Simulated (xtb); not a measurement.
HBF, charge +1, singlet, from a rough starting geometry (a state made from the parent by changing its charge); GFN2-xTB (xtb).

Input for xtb:
```
$ xtb mol.xyz --gfn 2 --chrg 1 --opt vtight --json

# file mol.xyz
3

B      0.01051762     0.02551022    -0.02329487
F      1.26903970     0.02294840     0.00987916
H     -1.23196128    -0.00925127    -0.03870650
```

### Question
Predict the main parts of the log of this xtb run.

### Answer

```
   ID    Z sym.   atoms
    1    5 B      1
    2    9 F      2
    3    1 H      3

           -------------------------------------------------
          |                Calculation Setup                |
           -------------------------------------------------

           -------------------------------------------------
          |                 G F N 2 - x T B                 |
           -------------------------------------------------

          ...................................................
          :                      SETUP                      :
          :.................................................:
          :  # basis functions                   9          :
          :  # atomic orbitals                   9          :
          :  # shells                            5          :
          :  # electrons                        10          :
          :  max. iterations                   250          :
          :  Hamiltonian                  GFN2-xTB          :
          :  restarted?                      false          :
          :  GBSA solvation                  false          :
          :  PC potential                    false          :
          :  electronic temp.          300.0000000     K    :
          :  accuracy                    1.0000000          :
          :  -> integral cutoff          0.2500000E+02      :
          :  -> integral neglect         0.1000000E-07      :
          :  -> SCF convergence          0.1000000E-05 Eh   :
          :  -> wf. convergence          0.1000000E-03 e    :
          :  Broyden damping             0.4000000          :
          :  net charge                          1          :
          :  unpaired electrons                  0          :
          ...................................................

 iter      E             dE          RMSdq      gap      omega  full diag
   1     -5.9374981 -0.593750E+01  0.176E+01    4.75       0.0  T
   2     -5.9464502 -0.895217E-02  0.102E+01    4.87       1.0  T
   3     -5.8234637  0.122986E+00  0.676E+00    5.08       1.0  T
   4     -5.9703159 -0.146852E+00  0.116E+00    5.31       1.0  T
   5     -5.9719623 -0.164635E-02  0.302E-01    5.44       1.0  T
   6     -5.9720939 -0.131623E-03  0.221E-01    5.37       1.0  T
   7     -5.9721204 -0.265061E-04  0.502E-02    5.37       1.1  T
   8     -5.9721294 -0.895083E-05  0.689E-03    5.38       8.4  T
   9     -5.9721294 -0.284979E-07  0.403E-03    5.38      14.3  T
[...]
         :: total energy              -5.939467922777 Eh    ::
 * total energy  :    -5.9394679 Eh     change       -0.6970424E-11 Eh
 * total energy  :    -5.9458449 Eh     change       -0.6376974E-02 Eh
 * total energy  :    -5.9462074 Eh     change       -0.3625489E-03 Eh
 * total energy  :    -5.9462391 Eh     change       -0.3164180E-04 Eh
 * total energy  :    -5.9462415 Eh     change       -0.2458623E-05 Eh
 * total energy  :    -5.9462423 Eh     change       -0.7660841E-06 Eh
 * total energy  :    -5.9462423 Eh     change       -0.1194812E-07 Eh
   *** GEOMETRY OPTIMIZATION CONVERGED AFTER 7 ITERATIONS ***
         :: total energy              -5.946242324485 Eh    ::
[...]
         4        2.0000           -0.9399915             -25.5785
         5        2.0000           -0.8591267             -23.3780 (HOMO)
         6                         -0.6435544             -17.5120 (LUMO)
         7                         -0.6435544             -17.5120
         8                         -0.2013522              -5.4791
         9                          0.6702992              18.2398
      -------------------------------------------------------------
                  HL-Gap            0.2155723 Eh            5.8660 eV
             Fermi-level           -0.7513405 Eh          -20.4450 eV

     #   Z          covCN         q      C6AA      α(0)
     1   5 B        1.660     0.551    29.780    11.500
     2   9 F        0.722     0.200     7.828     3.304
     3   1 H        0.938     0.248     0.884     1.470

 Mol. C6AA /au·bohr⁶  :         80.778806
 Mol. C8AA /au·bohr⁸  :       2334.634512
 Mol. α(0) /au        :         16.274164

Wiberg/Mayer (AO) data.
largest (>0.10) Wiberg bond orders for each atom

 ---------------------------------------------------------------------------
     #   Z sym  total        # sym  WBO       # sym  WBO       # sym  WBO
 ---------------------------------------------------------------------------
     1   5 B    2.828 --     2 F    1.896     3 H    0.932
     2   9 F    1.903 --     1 B    1.896
     3   1 H    0.938 --     1 B    0.932
 ---------------------------------------------------------------------------

Topologies differ in total number of bonds
Writing topology from bond orders to xtbtopo.mol

molecular dipole:
                 x           y           z       tot (Debye)
 q only:       -0.082       0.023      -0.035
   full:        0.123       0.026      -0.031       0.330
molecular quadrupole (traceless):
                xx          xy          yy          xz          yz          zz
 q only:        2.242       0.040      -1.122       0.070      -0.000      -1.120
  q+dip:        3.286       0.068      -1.644       0.090       0.000      -1.642
   full:        0.814       0.020      -0.407       0.018      -0.001      -0.407

optimized geometry written to: xtbopt.xyz

           -------------------------------------------------
          | TOTAL ENERGY               -5.946242324485 Eh   |
          | GRADIENT NORM               0.000006243754 Eh/α |
          | HOMO-LUMO GAP               5.866020674047 eV   |
           -------------------------------------------------
```
